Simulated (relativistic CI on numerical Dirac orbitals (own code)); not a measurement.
# Line list: Electric-dipole lines, Ds CIX

Calculated at this level of theory: Dirac-Coulomb-Breit CI, separate exchange-only KLI orbitals for each configuration, model QED (radiative potential, 1s self-energy scaled to tabulated hydrogen-like ionisation energies), unscaled Slater integrals (own radial code, finite nucleus).

Configurations in the expansion: 1s2, 1s 2s, 1s 2p, 1s 3s, 1s 3p, 1s 3d, 1s 4s, 1s 4p, 1s 4d, 1s 4f, 1s 5s, 1s 5p, 1s 5d, 1s 5f, 1s 5g, 1s 6s, 1s 6p, 1s 6d, 2s2. Levels of other configurations are missing.

```
λ vac (nm)             Lower             Upper   A (s⁻¹)        gf  Branching (%)
   0.03626   1s 2p 3P°_1 [3]   1s 3d 3D_2 [13]  9.73e+15  9.59e-01           80.6
   0.05192   1s 2p 3P°_2 [6]   1s 3d 3D_3 [16]  8.87e+15  2.51e+00           97.6
   0.05207   1s 2p 1P°_1 [7]   1s 3d 1D_2 [17]  7.96e+15  1.62e+00           82.4
   0.11190    1s 2s 3S_1 [2]   1s 2p 3P°_2 [6]  7.70e+14  7.23e-01           44.9
   0.14318  1s 3p 3P°_2 [12]   1s 4d 3D_3 [27]  9.66e+14  2.08e+00           24.4
   0.14323   1s 3d 3D_2 [13]  1s 4f 3F°_3 [26]  1.96e+15  4.22e+00           89.1
   0.14343   1s 3d 3D_1 [14]  1s 4f 3F°_2 [28]  1.76e+15  2.72e+00           80.1
   0.15336   1s 3d 3D_3 [16]  1s 4f 3F°_4 [30]  1.93e+15  6.13e+00           95.0
   0.15348   1s 3d 1D_2 [17]  1s 4f 1F°_3 [31]  1.84e+15  4.54e+00           90.4
   0.30766  1s 4p 3P°_2 [22]   1s 5d 3D_3 [41]  1.95e+14  1.93e+00            9.4
   0.30779   1s 4d 3D_2 [23]  1s 5f 3F°_3 [40]  3.47e+14  3.45e+00           29.8
   0.30816   1s 4d 3D_1 [24]  1s 5f 3F°_2 [42]  3.12e+14  2.22e+00           26.8
   0.32658  1s 4f 3F°_3 [26]   1s 5g 3G_4 [44]  5.99e+14  8.62e+00           93.4
   0.32660   1s 4d 3D_3 [27]  1s 5f 3F°_4 [45]  3.64e+14  5.24e+00           34.0
   0.32672  1s 4f 3F°_2 [28]   1s 5g 3G_3 [46]  5.70e+14  6.39e+00           88.9
   0.32683   1s 4d 1D_2 [29]  1s 5f 1F°_3 [47]  3.47e+14  3.89e+00           32.4
   0.33528  1s 4f 3F°_4 [30]   1s 5g 3G_5 [48]  5.99e+14  1.11e+01           96.7
   0.33538  1s 4f 1F°_3 [31]   1s 5g 1G_4 [49]  5.82e+14  8.83e+00           94.0
   0.37662    1s 3s 3S_1 [8]  1s 3p 3P°_2 [12]  1.27e+14  1.35e+00            6.0
   0.91317   1s 4s 3S_1 [18]  1s 4p 3P°_2 [22]  3.07e+13  1.92e+00            2.3
```

Terms are leading LS components. Brackets give the number of a level in order of energy, since labels repeat. The list gives strong lines, with weight on those to low levels, without lines whose two gauges differ by over a factor of 2.5, among the lowest 59 of 60 levels, so that lines to higher ones, which can be the strongest, are missing. Levels whose partners in the same complex of configurations lie outside the list can be far off, and so can their lines. Rates are taken at the computed energies, electric ones in the length gauge.

At this charge energies of transitions that change n are usually good to better than 1 %, and those within a shell (Δn = 0) to a few per cent.

LS names give the leading component of a level, which can be under half, so a name can repeat, a term be missing and a line seem to break the LS rules.

Run time: a run of the calculation behind this took 3.4 s on one thread (processor not recorded).
